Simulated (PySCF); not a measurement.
## Telling isomers of C$_{8}$H$_{11}$N apart by NMR

- coordinates at the GFN2-xTB level
- NMR shieldings at PBE0/pcSseg-1/GIAO
- run in PySCF
- one averaged value for each set of equivalent atoms, no relativistic terms, a single conformation, gas phase

δ = σ(ref) − σ, references computed at the same level: TMS for 1H and 13C. Where no couplings were computed, multiplicities follow the n + 1 count of equivalent neighbours, and m marks all less simple cases (inequivalent or close neighbours, rings, F or P nearby). Shifts are as computed. Against solution values, carbons near 30 ppm lie about +3 ppm off and those near 130 ppm about +5 ppm. Of 1211 compounds with measured shifts, 218 miss one by over three times the rms of a fit or turn the order of signals round; such compounds aren't used in these exercises.

(1) Tabulate the signals of `CC(C)c1ccncc1`, `CCCc1cccnc1`, `CC(C)c1ccccn1` and their relative energies.

(2) What is the quickest way to tell CC(C)c1ccncc1 from CCCc1cccnc1?

(3) What is the quickest way to tell CC(C)c1ccncc1 from CC(C)c1ccccn1?

(4) What is the quickest way to tell CCCc1cccnc1 from CC(C)c1ccccn1?

Results:

(1) 
```json
{"SMILES": "CC(C)c1ccncc1", "carbon types": "1×C 5×CH 2×CH3", "δC": "163.9, 156.1, 126.5, 40.1, 26.7", "δH": "8.89 (d, 2H), 7.25 (d, 2H), 2.64 (sept, 1H), 1.30 (d, 6H)", "E rel. (kcal/mol)": "2.2"}
{"SMILES": "CCCc1cccnc1", "carbon types": "1×C 4×CH 2×CH2 1×CH3", "δC": "155.4, 153.1, 144.2, 140.9, 128.2, 41.4, 34.8, 17.8", "δH": "8.84 (s, 1H), 8.82 (d, 1H), 7.70 (d, 1H), 7.36 (m, 1H), 2.49 (t, 2H), 1.49 (m, 2H), 1.17 (t, 3H)", "E rel. (kcal/mol)": "2.7"}
{"SMILES": "CC(C)c1ccccn1", "carbon types": "1×C 5×CH 2×CH3", "δC": "174.4, 155.7, 142.5, 127.2, 125.8, 42.0, 25.8", "δH": "8.93 (d, 1H), 7.85 (m, 1H), 7.31 (d, 1H), 7.24 (m, 1H), 2.76 (sept, 1H), 1.41 (d, 6H)", "E rel. (kcal/mol)": "0.0"}
```

Energies are electronic energies at PBE0/pcSseg-1 on these geometries, without zero-point or thermal terms, each for the one conformer computed, which needn't be the lowest.

(2) Count the carbon signals: 5 against 8. The first has an sp3 CH on an aromatic ring at 40.1 ppm, the second an sp3 CH2 on an aromatic ring at 41.4 ppm. Their most deshielded carbons lie at 163.9 and 155.4 ppm.

(3) Count the carbon signals: 5 against 7. The first has a substituted aromatic carbon (C) at 163.9 ppm, the second an aromatic CH at 142.5 ppm. Their most deshielded carbons lie at 163.9 and 174.4 ppm.

(4) Count the carbon signals: 8 against 7. The first has an sp3 CH2 on an aromatic ring at 41.4 ppm, the second an sp3 CH on an aromatic ring at 42.0 ppm. Their most deshielded carbons lie at 155.4 and 174.4 ppm.

Cost: 3 timed runs behind this (PBE0/pcSseg-1 NMR shielding; inputs of 20 atoms) needed 51 to 62 s of wall time each, on one thread of Arm Neoverse N1 (where recorded). Some hosts were shared, so the times are rough.
